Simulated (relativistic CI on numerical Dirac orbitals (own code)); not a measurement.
## What each ingredient does to the levels of Rn44+

Base calculation: Dirac-Coulomb-Breit CI, orbitals from a KLI potential per configuration, model QED (radiative potential, 1s self-energy scaled to tabulated hydrogen-like ionisation energies), unscaled Slater integrals.

Configurations in the expansion (outside the closed core [Ar] 3d10): 4s2 4p6 4d6, 4s2 4p6 4d5 4f, 4s2 4p5 4d7, 4s 4p6 4d7, 4s2 4p5 4d6 4f, 4s 4p6 4d6 4f, 4s2 4p6 4d5 5s, 4s2 4p6 4d4 4f 5s, 4s2 4p6 4d5 5d, 4s 4p6 4d6 5s, 4s2 4p6 4d5 6s, 4p6 4d8, 4p5 4d9, 4p5 4d8 4f, 4s2 4p6 4d4 5s2, 4s2 4p6 4d3 4f 5s2, 4s2 4p5 4d4 4f 5s2, 4s 4p6 4d4 4f 5s2. Double excitations out of closed p, d and f shells are left out; levels of such configurations are missing from the list, as are those of other unlisted configurations, and high levels can miss mixing partners.

The lowest level and the first level of each name with at least 55 % of one term (blank where a level has no safe partner in the second run):

| Level | Base (cm⁻¹) | Shift (cm⁻¹) |
| --- | --- | --- |
| 4s2 4p6 4d6 3F_4 | 0 | 0 |
| 4s2 4p6 4d6 5D_3 | 285806 | +55 |
| 4s2 4p6 4d6 3G_5 | 324760 | +2676 |
| 4s2 4p6 4d6 3H_6 | 325091 | +4183 |
| 4s2 4p6 4d6 3P_1 | 418723 | -2004 |
| 4s2 4p6 4d6 3F_3 | 427812 | -1475 |
| 4s2 4p6 4d6 5D_2 | 598460 | -1039 |
| 4s2 4p6 4d6 5D_0 | 613044 | -4244 |
| 4s2 4p6 4d6 3H_5 | 641500 | +1933 |
| 4s2 4p6 4d6 1I_6 | 656160 | +3420 |
| 4s2 4p6 4d6 1D_2 | 835047 | -4733 |
| 4s2 4p6 4d6 1S_0 | 911536 | -9201 |
| 4s2 4p5 4d7 5G°_6 | 1992803 | -31533 |
| 4s2 4p5 4d7 3P°_0 | 2032909 | -34841 |

At this charge energies of transitions that change n are usually good to better than 1 %, and those within a shell (Δn = 0) to a few per cent.

One thing was changed in a second run, which moved the levels as shown. Which?
A. only the first 3 configurations
B. QED terms removed
C. Breit term removed
D. P86 correlation estimate

A. Only the first 3 configurations. With fewer configurations the levels that remain lose their mixing partners.

LS names give the leading component of a level, which can be under half, so a name can repeat, a term be missing and a line seem to break the LS rules.

Timing: of two timed runs behind this, the shorter needed 0.52 s of wall time and the longer 7.1 s, on one thread of Intel Xeon 6975P-C (Granite Rapids). The hosts were shared with other jobs, which can slow a run.
